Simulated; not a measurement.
Reactions of C$_{6}$H$_{5}$BF$_{2}$ (`FB(F)c1ccccc1`).

Calculated with an electronic-structure code (gas phase, PBE0-D4/def2-TZVP geometries, no zero-point term in ΔE). CCSD(T)/CBS is the MP2 limit (def2-TZVPP, def2-QZVPP) plus CCSD(T) − MP2 in def2-TZVPP, frozen cores. This one scheme is used for every species. Functionals use def2-TZVPP. One conformer a species, not always the lowest.

```
                                                 reaction  ωB97X-V (eV)  B97M-V (eV)  r2SCAN-D4 (eV)
      `FB(F)c1ccccc1` + `CNC` → `CN(C)B(F)F` + `c1ccccc1`         -1.01        -0.98           -1.01
           `FB(F)c1ccccc1` + HCl → `FB(F)Cl` + `c1ccccc1`         -0.51        -0.54           -0.53
         `FB(F)c1ccccc1` + CH₃OH → `COB(F)F` + `c1ccccc1`         -1.10        -1.12           -1.11
          `FB(F)c1ccccc1` + `CCS` → `CCSc1ccccc1` + `FBF`          0.61         0.65            0.58
    `FB(F)c1ccccc1` + `N=C=O` → `O=C=NB(F)F` + `c1ccccc1`         -0.72        -0.75           -0.73
`FB(F)c1ccccc1` + `O[SiH3]` → `FB(F)O[SiH3]` + `c1ccccc1`         -1.09        -1.09           -1.08
            `FB(F)c1ccccc1` + H₂O → `OB(F)F` + `c1ccccc1`         -1.07        -1.10           -1.09
```

Problem. Give the CCSD(T)/CBS values in the same order. (Best estimate.)

Solution. Computed: -1.02, -0.49, -1.10, 0.57, -0.70, -1.09, -1.03 eV.

Largest T1 diagnostic: 0.018, for `N=C=O`.

Wall times of runs on species here (2 to 19 atoms): PBE0-D4/def2-TZVPP single point (17 runs), 0.2 to 11 s each on 2 to 4 threads, plus one NVIDIA H100 GPU for 2 of the runs; CCSD(T)/def2-QZVPP single point (6 runs), 0.95 to 87 s each on 2 to 4 threads. They ran on various AMD EPYC, Arm Neoverse and Intel Xeon processors (where recorded). Some hosts and some GPUs were shared, so the times are rough. The program was a development build.
